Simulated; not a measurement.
Input (RPA@PBE/cc-pVQZ):

Input:
```yaml
crystal:
  periodic: [false, false, false]
  atoms:
    - {symbol: C, position_ang: [-2.53033039, -0.84647831, -0.32025296]}
    - {symbol: C, position_ang: [-1.22528358, -0.15456435, -0.07378244]}
    - {symbol: C, position_ang: [-1.10848994, 1.15304025, 0.34301818]}
    - {symbol: C, position_ang: [0.08400095, 1.78343607, 0.56707496]}
    - {symbol: C, position_ang: [1.23696022, 1.02861443, 0.35113275]}
    - {symbol: C, position_ang: [1.09796669, -0.29431631, -0.07085042]}
    - {symbol: C, position_ang: [2.29530530, -1.16748652, -0.32310942]}
    - {symbol: N, position_ang: [-0.09681633, -0.85451503, -0.27263856]}
    - {symbol: H, position_ang: [-3.37012242, -0.18366538, -0.11846055]}
    - {symbol: H, position_ang: [-2.58545313, -1.18574829, -1.35644026]}
    - {symbol: H, position_ang: [-2.61244851, -1.73031464, 0.31510194]}
    - {symbol: H, position_ang: [0.14332641, 2.81431992, 0.89499387]}
    - {symbol: H, position_ang: [2.21884038, 1.45718536, 0.50702627]}
    - {symbol: H, position_ang: [2.29517450, -1.51958759, -1.35604997]}
    - {symbol: H, position_ang: [3.22649201, -0.63420388, -0.13526003]}
    - {symbol: H, position_ang: [2.26112963, -2.04985174, 0.31817448]}
basis:
  gaussian:
    orbitals: cc-pVQZ
hamiltonian:
  xc: pbe
magnetization: {spin_polarized: true, initial_magnetization: 1}
correlation: {method: rpa, electrons: outside_noble_gas}
```

End of the output:

```
integrals: 8.58 GiB planned
3995 factors; integrals over basis functions are off by at most 9.7e-4 eV
1.00 GiB of the device are held for the grids
11.13 GiB of device memory are held for the factors and their scratch space
mean field: 11.49 GiB planned
mean field evaluation 1: about -8850.2101 eV, gradient 6.4e1 eV
mean field evaluation 2: about -8850.2014 eV, gradient 6.4e1 eV
mean field evaluation 4: about -8863.4181 eV, gradient 3.5e1 eV
mean field evaluation 8: about -8869.5142 eV, gradient 1.1e0 eV
mean field evaluation 16: about -8869.5199 eV, gradient 3.5e-3 eV
mean field evaluation 32: about -8865.2094 eV, gradient 1.5e1 eV
mean field -8869.51986161 eV, -325.9488429376 hartree, gradient 2.5e-6 eV, S^2 0.755794; 2 other end points of the search recorded, 0 dependent functions left out
8 core orbitals not correlated
reference -8820.99086253 eV, -324.1654351156 hartree; 21, 20 occupied and 651, 652 virtual orbitals, 3995 factors
Total energy: -8882.08631732 eV, -326.4106516670 hartree
```
